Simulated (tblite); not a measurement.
Species: C8H7S (doublet state).
Atom-mapped SMILES: `[CH2:1]=[CH:2][c:3]1[cH:4][cH:5][cH:6][cH:7][c:8]1[S:9]` (hydrogens: H10, H11 on C1; H12 on C2; H13 on C4; H14 on C5; H15 on C6; H16 on C7)

Cartesian coordinates in Å at the GFN2-xTB level; atoms count from 1:
```
atom  x, y, z in Å
C1     2.7141   -0.6428    0.5405
C2     1.8777    0.0173   -0.2565
C3     0.4315    0.0594   -0.1456
C4    -0.2814   -0.7885    0.7016
C5    -1.6579   -0.7338    0.7904
C6    -2.3729    0.1817    0.0225
C7    -1.7031    1.0306   -0.8261
C8    -0.3053    0.9849   -0.9282
S9     0.4606    2.0783   -2.0083
H10    2.3855   -1.2263    1.3837
H11    3.7771   -0.6103    0.3761
H12    2.2832    0.6080   -1.0688
H13    0.2561   -1.5142    1.2921
H14   -2.1825   -1.4043    1.4547
H15   -3.4497    0.2229    0.0909
H16   -2.2404    1.7461   -1.4304
```

Method: GFN2-xTB as coded in tblite; computed harmonic values from a numerical Hessian at the method's own geometry, unscaled. Against measured fundamentals such values can be off by several per cent, at times by over 20. One conformer, not necessarily the lowest. Open shells enter through the occupations alone, without spin polarisation, and single modes of such species can be off by tens of per cent.

Harmonic wavenumbers (cm⁻¹): 35.5, 109.2, 196.7, 210.2, 287.5, 386.0, 403.3, 438.2, 469.7, 552.2, 595.6, 695.1, 707.4, 767.7, 791.0, 868.3, 888.5, 909.4, 920.5, 994.3, 1014.1, 1035.5, 1093.2, 1133.4, 1176.2, 1210.5, 1255.5, 1286.3, 1326.0, 1395.3, 1412.0, 1427.0, 1523.9, 1562.6, 1647.9, 3048.0, 3080.6, 3087.5, 3096.2, 3100.1, 3109.9, 3134.1.

A = 1668, B = 1548, C = 804.0 MHz; mass 135.027 u (most abundant isotopes); point group C1, symmetry number 1; spin multiplicity 2.

Zero-point energy?

Half the sum of the wavenumbers: 26191 cm⁻¹ = 74.88 kcal/mol.

What is S at 500 K and 1 bar for an ideal gas of classical rigid rotors and harmonic oscillators?

Translation 43.21, rotation 30.97, vibration 38.50, spin (R ln 2) 1.38: S = 114.1 cal/(mol K).

And Cp and H(500 K) − H(0)?

Cp = 49.90 cal/(mol K), of which vibrations give 41.95 (their classical limit is 42 R = 83.5); H(500 K) − H(0) = 14.30 kcal/mol without the zero-point energy, 10.33 from vibrations.

Blend soft modes into free rotors: weight 1/[1 + (100 cm⁻¹/ν̃)⁴] for the oscillator and the rest for a rotor with moment μB/(μ + B), μ = h/(8π²ν), B = 10⁻⁴⁴ kg m². What vibrational entropy results?

35.95 cal/(mol K) in place of 38.50, which changes −T·S at 500 K by +1.28 kcal/mol.

Which modes carry the vibrational entropy at 500 K?

35.5 cm⁻¹: 6.52; 109.2 cm⁻¹: 4.30; 196.7 cm⁻¹: 3.14; 210.2 cm⁻¹: 3.02; 287.5 cm⁻¹: 2.42; 386.0 cm⁻¹: 1.88 cal/(mol K); the other 36 give 17.23 together.

What must be added to the electronic energy to get the Gibbs energy at 500 K and 1 bar?

ZPE + [H(500 K) − H(0)] − T·S = 74.88 + 14.30 − 57.03 = 32.15 kcal/mol.

Hindered rotation and anharmonicity are outside this model. Other conformers, if any are populated, would add a mixing term that is left out. The structure is chiral; the term R ln 2 for an equal mix with its mirror image is left out.

The GFN2-xTB harmonic vibrations run behind this (16 atoms in its input) took 0.64 s of wall time on one thread of Arm Neoverse V1. The host was shared, so the time is rough.
